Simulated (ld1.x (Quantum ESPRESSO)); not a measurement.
**Building the ultrasoft potential for Ba (Z = 56) (revPBE, scalar-relativistic).**

The input file (ld1.x (Quantum ESPRESSO) 7.5):

```
&input
   title='Ba', zed=56., rel=1, dft='REVPBE', iswitch=3,
   config='[Xe] 5d0 6s1.5 6p0.5',
   nld=3, rlderiv=4.45, eminld=-5.0, emaxld=5.0, deld=0.02
 /
 &inputp
   pseudotype=3, tm=.true., lloc=-2, rcloc=2.85,
   nlcc=.true., rcore=1.50,
   which_augfun='PSQ', rmatch_augfun_nc=.true.,
   file_pseudopw='Ba.UPF', file_wfcaegen='ae.wfc', file_wfcncgen='nc.wfc', file_beta='beta', file_chi='chi', file_wfcusgen='us.wfc'
 /
6
5S  1  0   2.00   0.00  2.15  2.30  0.0
6S  2  0   1.50   0.00  2.15  2.30  0.0
5P  2  1   6.00   0.00  3.65  4.10  0.0
6P  3  1   0.50   0.00  3.65  4.10  0.0
5D  3  2   0.00   0.00  1.85  2.55  0.0
5D  3  2   0.00   1.20  1.85  2.55  0.0
 &test
   configts(1)='5s2 5p6 5d0 6s1.5 6p0.5'
 /
```

Command:

```bash
ld1.x < Ba.in > Ba.out
```

Resulting log (shortened: banner, matrices, multipoles, cross overlaps and the repeated all-electron block are left out):

```
Program LD1 v.7.5
     --------------------------- All-electron run ----------------------------

     Ba
     scalar relativistic calculation

     atomic number is 56.00
     dft =REVPBE   lsd =0 sic =0 latt =0  beta=0.20 tr2=1.0E-14
     Exchange-correlation= REVPBE
                           (   1   4   4   4   0   0   0)
     mesh =1251 r(mesh) =  99.44933 a.u. xmin = -7.00 dx = 0.01250
     1 Ry =  13.60569312 eV, c = 137.03599908

     n l     nl                  e(Ry)          e(Ha)          e(eV)
     1 0     1S 1( 2.00)     -2738.7233     -1369.3617    -37262.2291
     2 0     2S 1( 2.00)      -432.9226      -216.4613     -5890.2115
     2 1     2P 1( 6.00)      -388.1691      -194.0846     -5281.3103
     3 0     3S 1( 2.00)       -91.4227       -45.7114     -1243.8694
     3 1     3P 1( 6.00)       -77.0788       -38.5394     -1048.7108
     4 0     4S 1( 2.00)       -17.9756        -8.9878      -244.5706
     4 1     4P 1( 6.00)       -13.3503        -6.6751      -181.6400
     3 2     3D 1(10.00)       -56.2644       -28.1322      -765.5156
     5 0     5S 1( 2.00)        -2.5188        -1.2594       -34.2698
     5 1     5P 1( 6.00)        -1.4204        -0.7102       -19.3251
     4 2     4D 1(10.00)        -6.6365        -3.3183       -90.2945
     5 2     5D 1( 0.00)        -0.1760        -0.0880        -2.3949
     6 0     6S 1( 1.50)        -0.2563        -0.1281        -3.4867
     6 1     6P 1( 0.50)        -0.1101        -0.0550        -1.4975

     final scf error:  4.1E-15 reached in  22 iterations

     Etot =  -16271.584729 Ry,   -8135.792365 Ha, -221386.188454 eV

     Ekin =   17178.134337 Ry,    8589.067169 Ha,  233720.424220 eV
     Encl =  -39369.495296 Ry,  -19684.747648 Ha, -535649.271399 eV
     Eh   =    6315.203768 Ry,    3157.601884 Ha,   85922.724479 eV
     Exc  =    -395.427539 Ry,    -197.713770 Ha,   -5380.065753 eV

     normalization and overlap integrals

     s(1S/1S) =  1.000000  <r> =   0.0256  <r2> =    0.0009  r(max) =   0.0164
     s(2S/2S) =  1.000000  <r> =   0.1097  <r2> =    0.0142  r(max) =   0.0930
     s(2P/2P) =  1.000000  <r> =   0.0962  <r2> =    0.0113  r(max) =   0.0742
     s(3S/3S) =  1.000000  <r> =   0.2919  <r2> =    0.0974  r(max) =   0.2657
     s(3P/3P) =  1.000000  <r> =   0.2899  <r2> =    0.0974  r(max) =   0.2591
     s(4S/4S) =  1.000000  <r> =   0.6739  <r2> =    0.5123  r(max) =   0.6217
     s(4P/4P) =  1.000000  <r> =   0.7155  <r2> =    0.5821  r(max) =   0.6535
     s(3D/3D) =  1.000000  <r> =   0.2666  <r2> =    0.0839  r(max) =   0.2148
     s(5S/5S) =  1.000000  <r> =   1.6384  <r2> =    3.0163  r(max) =   1.4728
     s(5P/5P) =  1.000000  <r> =   1.9147  <r2> =    4.1581  r(max) =   1.6689
     s(4D/4D) =  1.000000  <r> =   0.8003  <r2> =    0.7440  r(max) =   0.6957
     s(5D/5D) =  1.000000  <r> =   3.4742  <r2> =   14.7726  r(max) =   2.4282
     s(6S/6S) =  1.000000  <r> =   4.7850  <r2> =   25.8513  r(max) =   4.1564
     s(6P/6P) =  1.000000  <r> =   6.3772  <r2> =   46.3709  r(max) =   5.4040

     ------------------------ End of All-electron run ------------------------

     --------------------- Generating US pseudopotential ---------------------

      Generating local potential from pseudized AE potential:
      Matching radius rcloc =   2.8500
      Enforcing V''(0)=0 (lloc=-2)

      Local pseudo, rcloc= 2.857 Estimated cut-off energy=     3.97 Ry

      Computing core charge for nlcc:

       r > 1.51 : true rho core
       r < 1.51 : rho core = a sin(br)/r    a=   2.82  b=   1.85

      Integrated core pseudo-charge :   2.75
      Wfc-us  5S rcutus= 2.281  Estimated cut-off energy=    10.21 Ry
      Wfc-us  6S rcutus= 2.281  Estimated cut-off energy=    19.34 Ry
      Wfc-us  5P rcutus= 4.054  Estimated cut-off energy=     5.46 Ry
      Wfc-us  6P rcutus= 4.054  Estimated cut-off energy=    10.22 Ry
      Wfc-us  5D rcutus= 2.521  Estimated cut-off energy=    17.50 Ry
      Wfc-us  5D rcutus= 2.521  Estimated cut-off energy=    21.76 Ry

     Q pseudized with Bessel functions
     Expected ecutrho=     113.3834 due to l1=  2   l2=  2

     ------------------- End of pseudopotential generation -------------------

     Computing logarithmic derivative in   4.45229
     Computing logarithmic derivative in   4.45229
     Computing the partial wave expansion
     R is outside the sphere for l=    0 j= 0.00
     R is outside the sphere for l=    0 j= 0.00
     R is outside the sphere for l=    1 j= 0.00
     R is outside the sphere for l=    1 j= 0.00
     R is outside the sphere for l=    2 j= 0.00
     R is outside the sphere for l=    2 j= 0.00

     ---------------------- Testing the pseudopotential ----------------------

     Ba
     scalar relativistic calculation

     atomic number is 56.00   valence charge is 10.00
     dft =REVPBE   lsd =0 sic =0 latt =0  beta=0.20 tr2=1.0E-14
     mesh =1251 r(mesh) =  99.44933 xmin = -7.00 dx = 0.01250

     n l     nl             e AE (Ry)        e PS (Ry)    De AE-PS (Ry)
     1 0     5S   1( 2.00)       -2.51879       -2.51876       -0.00003
     2 1     5P   1( 6.00)       -1.42037       -1.42034       -0.00003
     3 2     5D   1( 0.00)       -0.17602       -0.17601       -0.00001
     2 0     6S   1( 1.50)       -0.25626       -0.25626       -0.00001
     3 1     6P   1( 0.50)       -0.11006       -0.11006        0.00000

     eps = 4.2E-15  iter =  4

     Etot =  -16271.584729 Ry,   -8135.792365 Ha, -221386.188454 eV
     Etotps =   -55.421680 Ry,     -27.710840 Ha,    -754.050374 eV

     Ekin =       7.951647 Ry,       3.975823 Ha,     108.187663 eV
     Encl =     -90.272915 Ry,     -45.136458 Ha,   -1228.225585 eV
     Ehrt =      40.314209 Ry,      20.157104 Ha,     548.502755 eV
     Ecxc =     -11.158799 Ry,      -5.579399 Ha,    -151.823189 eV
     (Ecc =      -2.694779 Ry,      -1.347390 Ha,     -36.664336 eV)
     Epseu=      -2.255822 Ry,      -1.127911 Ha,     -30.692018 eV

     ---------------------- End of pseudopotential test ----------------------
```

The ghost test of this file was not conclusive. Its overlap operator is not positive definite in a basis up to 400 Ry (lowest eigenvalue d -2.01), so the file is unfit for use: the generalised eigenproblem breaks down once the basis is large enough, and its test numbers describe a broken file.

Generation and configuration tests took about 1.7 s on one core of a shared server CPU.
